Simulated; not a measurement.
Results of a calculation; reference values are marked as such.
Sg4+, configuration [Rn] 5f14 6d2.

Level of theory: Dirac Kohn-Sham, Wu-Cohen GGA, spin-unpolarised, spherical densities, point nucleus; open shells are shared between the two j in proportion to 2j + 1 (a radial shooting solver on a logarithmic mesh with Libxc functionals).

Energy parts (hartree):
part                        energy
total                  -40822.6474
kinetic                 55840.9197
electron-nucleus      -110696.0781
Hartree                 14659.1941
exchange-correlation     -626.6831

Orbitals (lengths in bohr, moments of r in powers of bohr; r(max) is where P^2 peaks):
| orbital | occ. | eigenvalue (hartree) | r(max) | small-component weight |
|---|---|---|---|---|
| 1s1/2 | 2 | -6099.240 | 0.006025 | 1.81e-01 |
| 2s1/2 | 2 | -1208.093 | 0.03828 | 4.39e-02 |
| 2p1/2 | 2 | -1168.760 | 0.02593 | 4.41e-02 |
| 2p3/2 | 4 | -874.8819 | 0.03693 | 3.45e-02 |
| 3s1/2 | 2 | -319.2832 | 0.1095 | 1.53e-02 |
| 3p1/2 | 2 | -301.6945 | 0.1004 | 1.53e-02 |
| 3p3/2 | 4 | -231.5063 | 0.1218 | 1.25e-02 |
| 3d3/2 | 4 | -205.8505 | 0.09255 | 1.24e-02 |
| 3d5/2 | 6 | -193.1080 | 0.09794 | 1.17e-02 |
| 4s1/2 | 2 | -89.13244 | 0.2425 | 5.86e-03 |
| 4p1/2 | 2 | -80.95237 | 0.2376 | 5.75e-03 |
| 4p3/2 | 4 | -61.40631 | 0.2774 | 4.66e-03 |
| 4d3/2 | 4 | -49.14692 | 0.2636 | 4.44e-03 |
| 4d5/2 | 6 | -45.82996 | 0.2742 | 4.20e-03 |
| 4f5/2 | 6 | -29.68798 | 0.2262 | 3.85e-03 |
| 4f7/2 | 8 | -28.73626 | 0.2307 | 3.76e-03 |
| 5s1/2 | 2 | -22.74597 | 0.4877 | 2.13e-03 |
| 5p1/2 | 2 | -19.27047 | 0.4955 | 2.02e-03 |
| 5p3/2 | 4 | -13.93610 | 0.5727 | 1.58e-03 |
| 5d3/2 | 4 | -9.01397 | 0.5985 | 1.35e-03 |
| 5d5/2 | 6 | -8.24244 | 0.6215 | 1.26e-03 |
| 6s1/2 | 2 | -4.82016 | 0.9977 | 5.62e-04 |
| 6p1/2 | 2 | -3.69810 | 1.065 | 4.71e-04 |
| 6p3/2 | 4 | -2.74729 | 1.270 | 3.25e-04 |
| 5f5/2 | 6 | -2.64257 | 0.6976 | 8.05e-04 |
| 5f7/2 | 8 | -2.50582 | 0.7122 | 7.68e-04 |
| 6d3/2 | 0.8 | -1.52180 | 1.578 | 1.85e-04 |
| 6d5/2 | 1.2 | -1.44315 | 1.657 | 1.68e-04 |

The highest occupied level is 6d5/2 at -39.270 eV. The density falls to 0.001 e/bohr^3 at r = 3.37 bohr.

Cost: the run behind this took 0.31 s of wall time on one thread (processor not recorded).
